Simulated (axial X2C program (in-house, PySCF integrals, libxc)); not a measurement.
Spin–orbit effects down a group: molecules with S, PBE0

Calculated with an axial X2C code built on PySCF integrals, spin-free (one-electron X2C) or two-component (2c: spin–orbit coupling with atomic mean-field Coulomb and Gaunt terms, which also bring small scalar terms), in Dyall basis sets with cores contracted in-house; open shells are unrestricted.

Basis sets: Hf dyall-cv3z, Rf dyall-cv3z, S dyall-av3z, Ti dyall-cv3z.

```json
{"molecule": "TiS", "spin-free state": "M_S = 1, Λ = 2", "Re (Å)": "2.069", "ωe (cm⁻¹)": "585.5", "De (eV)": "4.91", "2c state": "Ω = 1", "Re 2c (Å)": "2.069", "ωe 2c (cm⁻¹)": "585.3", "De 2c (eV)": "n/a"}
{"molecule": "HfS", "spin-free state": "M_S = 0, Λ = 0", "Re (Å)": "2.151", "ωe (cm⁻¹)": "541.7", "De (eV)": "6.16", "2c state": "Ω = 0", "Re 2c (Å)": "2.151", "ωe 2c (cm⁻¹)": "541.4", "De 2c (eV)": "n/a"}
{"molecule": "RfS", "spin-free state": "M_S = 0, Λ = 0", "Re (Å)": "2.225", "ωe (cm⁻¹)": "506.1", "De (eV)": "6.45", "2c state": "Ω = 0", "Re 2c (Å)": "2.218", "ωe 2c (cm⁻¹)": "508.6", "De 2c (eV)": "6.05"}
```

Task: Work out the shifts from the spin-free to the two-component result.

Result: 

```json
{"molecule": "TiS", "2c state": "Ω = 1", "ΔRe (Å)": "0.000", "Δωe (cm⁻¹)": "-0.2", "ΔDe (eV)": "n/a"}
{"molecule": "HfS", "2c state": "Ω = 0", "ΔRe (Å)": "0.000", "Δωe (cm⁻¹)": "-0.3", "ΔDe (eV)": "n/a"}
{"molecule": "RfS", "2c state": "Ω = 0", "ΔRe (Å)": "-0.007", "Δωe (cm⁻¹)": "2.5", "ΔDe (eV)": "-0.40"}
```

Shifts of one unit in the last digit are rounding.

Each entry is the lowest single determinant of a limited PBE0 search at one distance. De goes to single-determinant-based atoms at the same level (for ions the charge split of lowest energy) and is withheld (n/a) where an atom does not fit its ground term or J level. Main or longest-lived isotopes. One determinant is a doubtful description, or other states lie close, for TiS; these need not be ground states, and all values refer to the states named. With several unpaired electrons the Ω given is that of one determinant, not necessarily of the lowest component. Some light 2c atoms are not at their ground J level, so De misses part of their lowering (0.04 eV or less). The functionals have no current term, which raises determinants with orbital currents.

Time and hardware: 6 timed runs behind this (inputs of 2 atoms) needed 5.9 to 23 s of wall time each (median 13 s), on 1 to 2 threads of various Arm Neoverse and Intel Xeon processors. The hosts were shared, so the times are rough.
